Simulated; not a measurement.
Cu(CO)(NH2) (CH₂CuNO). Total charge 0; singlet. Geometry B3LYP-D4/def2-SVP; atoms count from 1.

```xyz
6

Cu    0.286    0.015   -0.105
C     1.779    0.474   -1.005
O     2.695    0.799   -1.598
N    -1.205   -0.440    0.791
H    -1.591    0.122    1.547
H    -1.964   -0.971    0.371
```

(1) Estimate the Mulliken populations from the PBE0/def2-TZVP orbitals of the program.

(2) And the Mayer bond orders between heavy atoms (over 0.3)?

## Answers

(1) 
```csv
atom,charge (e),d electrons
Cu1,0.13,9.64
C2,0.10,–
O3,-0.02,–
N4,-0.67,–
H5,0.23,–
H6,0.23,–
```
Mulliken values depend strongly on the basis.

(2) Cu1–C2 0.82 (1.80 Å); Cu1–N4 1.05 (1.80 Å); C2–O3 2.34 (1.14 Å).
